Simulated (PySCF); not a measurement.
# Telling isomers of C6H6F2O apart by NMR

PySCF 2.14 calculation with geometry from GFN2-xTB and PBE0/pcSseg-1 with gauge-including orbitals; one averaged value for each set of equivalent atoms, non-relativistic, one conformer, in vacuum.

References, each an isolated molecule treated in the same way: TMS for ¹H (σ = 31.72 ppm), ¹³C (σ = 186.93 ppm). Splittings of carbon signals by F and P are missing where no couplings were computed. Where no couplings were computed, multiplicities follow the n + 1 count of equivalent neighbours, and m marks all less simple cases (inequivalent or close neighbours, rings, F or P nearby). Shifts are as computed. Against solution values, carbons near 30 ppm lie about +3 ppm off and those near 130 ppm about +5 ppm. Of 1211 compounds with measured shifts, 218 miss one by over three times the rms of a fit or turn the order of signals round; such compounds aren't used in these exercises.

(1) Tabulate the signals of `C/C(=C\CF)C(F)=C=O`, `C=C1C=C(OC(F)F)C1` and their relative energies.

(2) What is the quickest way to tell C/C(=C\CF)C(F)=C=O from C=C1C=C(OC(F)F)C1?

## Answers

(1) 
| SMILES | carbon types | δC | δH | E rel. (kcal/mol) |
| --- | --- | --- | --- | --- |
| C/C(=C\CF)C(F)=C=O | 3×C 1×CH 1×CH2 1×CH3 | 270.3, 133.2, 128.5, 123.9, 87.0, 13.1 | 6.05 (m, 1H), 5.80 (m, 2H), 1.45 (s, 3H) | 8.2 |
| C=C1C=C(OC(F)F)C1 | 2×C 2×CH 2×CH2 | 164.9, 143.5, 122.2, 116.0, 103.4, 42.5 | 6.75 (m, 1H), 5.41 (s, 1H), 5.19 (br s, 1H), 4.93 (br s, 1H), 3.28 (s, 2H) | 0.0 |

Energies are electronic energies at PBE0/pcSseg-1 on these geometries, without zero-point or thermal terms, each for the one conformer computed, which needn't be the lowest.

(2) Both give the same number of carbon signals, but DEPT or the intensities differ. The first has a central carbon of a ketene (C) at 270.3 ppm, the second an allylic sp3 CH2 at 42.5 ppm. Their most deshielded carbons lie at 270.3 and 164.9 ppm. In the proton spectra the most deshielded non-exchanging signals are 6.05 (m, 1H) and 6.75 (m, 1H).

Of two timed runs behind this (PBE0/pcSseg-1 NMR shielding; inputs of 15 atoms), the shorter needed 26 s of wall time and the longer 44 s, on one thread of Arm Neoverse N1 or Arm Neoverse V1. The hosts were shared with other jobs, which can slow a run.
